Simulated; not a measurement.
Consider the isomerisation: `C[SiH](C)OP` → `C[Si](C)(O)P`.

Isolated molecules relaxed with PBE0-D4/def2-TZVP; ΔE leaves out vibrations. CCSD(T)/CBS is the MP2 limit (def2-TZVPP, def2-QZVPP) plus CCSD(T) − MP2 in def2-TZVPP, frozen cores. DFT in def2-TZVPP. One conformer a species, not always the lowest.

| level | ΔE (kJ/mol) |
| --- | --- |
| r2SCAN-D4 | -35.5 |
| PBE0-D4 | -40.0 |
| ωB97M-V | -26.9 |
| B2PLYP | -24.1 |
| PBE | -40.6 |
| SCS-MP2/def2-QZVPP | -22.4 |
| HF/CBS(def2) | -0.8 |
| CCSD/CBS(def2) | -27.5 |

What does CCSD(T)/CBS give? (An estimate is asked.)

The program gave: -31.2 kJ/mol. The listed levels differ from it by -4.3, -8.8, 4.3, 7.1, -9.4, 8.8, 30.4, 3.7 kJ/mol.

Largest T1 diagnostic among the species: 0.012.

In def2-TZVPP, CCSD(T) changes the Hartree–Fock value by −26.3 kJ/mol (the triples alone add −3.7 kJ/mol) and MP2 changes it by −28.5 kJ/mol. The D4 term adds −3.5 kJ/mol with B3LYP and −1.9 kJ/mol with PBE0; it sums over pairs of atoms, weighted by their polarisabilities, and B3LYP, whose exchange is more repulsive, gets the larger term.

B3LYP here is the variant with VWN-RPA as its local correlation; programs differ in this.

CCSD(T)/CBS has its own doubt, a few kJ/mol and more with outer-core shells, so smaller differences from it don't rank the levels.

Wall times of runs on species here (14 atoms): r2SCAN-D4/def2-TZVPP single point (2 runs), 6.5 to 11 s each; B97M-V/def2-TZVPP single point, 12 s; MP2/def2-QZVPP single point (2 runs), 35 to 98 s each; CCSD(T)/def2-TZVPP single point (2 runs), 9.3 to 14 min each. They ran on 4 threads of AMD EPYC 9R14 or Arm Neoverse V2. The hosts were shared with other jobs. The program was a development build.
